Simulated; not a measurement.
One change: `C=C(F)C=C(F)F` becomes `FC=C(F)F`.

PBE0-D4/def2-TZVP geometries, multiplicity 1. Each molecule was computed in one conformer, which needn't be the lowest.

```json
{"property": "zero-point energy (PBE0-D4/def2-TZVP) / kJ/mol", "`C=C(F)C=C(F)F`": "165.1"}
{"property": "size of the dipole moment (PBE/def2-TZVPP) / D", "`C=C(F)C=C(F)F`": "1.54"}
{"property": "LUMO energy (B3LYP/def2-TZVPP) / eV", "`C=C(F)C=C(F)F`": "-1.14"}
{"property": "HOMO energy (ωB97M-V/def2-TZVPP) / eV", "`C=C(F)C=C(F)F`": "-9.04"}
{"property": "ideal-gas entropy at 298 K and 1 bar (rigid rotor, harmonic PBE0-D4/def2-TZVP) / J/(mol·K)", "`C=C(F)C=C(F)F`": "340"}
{"property": "HOMO energy (PBE0/def2-TZVPP) / eV", "`C=C(F)C=C(F)F`": "-6.93"}
```

Q: Give the same properties after the change, and the shifts. (An estimate is asked.)

A: the program gave:
```json
{"property": "zero-point energy (PBE0-D4/def2-TZVP) / kJ/mol", "`FC=C(F)F`": "78.0", "shift": "-87.1"}
{"property": "size of the dipole moment (PBE/def2-TZVPP) / D", "`FC=C(F)F`": "1.09", "shift": "-0.45"}
{"property": "LUMO energy (B3LYP/def2-TZVPP) / eV", "`FC=C(F)F`": "0.27", "shift": "1.41"}
{"property": "HOMO energy (ωB97M-V/def2-TZVPP) / eV", "`FC=C(F)F`": "-9.85", "shift": "-0.81"}
{"property": "ideal-gas entropy at 298 K and 1 bar (rigid rotor, harmonic PBE0-D4/def2-TZVP) / J/(mol·K)", "`FC=C(F)F`": "292", "shift": "-48"}
{"property": "HOMO energy (PBE0/def2-TZVPP) / eV", "`FC=C(F)F`": "-7.56", "shift": "-0.63"}
```

With PBE0 the HOMO falls by 0.63 eV and the LUMO rises by 1.49 eV, so the gap widens by about 2.12 eV. PBE moves the HOMO by -0.34 eV and ωB97M-V by -0.81 eV. The zero-point energy changes by -87.1 kJ/mol with -12 modes. Dipoles are sizes alone; their direction can turn.

B3LYP here is the variant with VWN-RPA as its local correlation; programs differ in this.

Positive LUMOs are unbound, so they and the gaps depend on the basis.

Wall-clock times of runs on species here (6 to 10 atoms): PBE0-D4/def2-TZVPP single point (2 runs), 1.4 to 3.2 s each; B97M-V/def2-TZVPP single point (2 runs), 3.8 to 9.5 s each; wB97M-V/def2-TZVPP single point (2 runs), 4.1 to 12 s each; PBE0-D4/def2-TZVP relaxation (2 runs), 12 to 28 s each; PBE0-D4/def2-TZVP vibrational analysis (2 runs), 42 s to 3 min each. They ran on 2 to 4 threads of Arm Neoverse V1 (where recorded). Some hosts were shared, so the times are rough. The program was a development build.
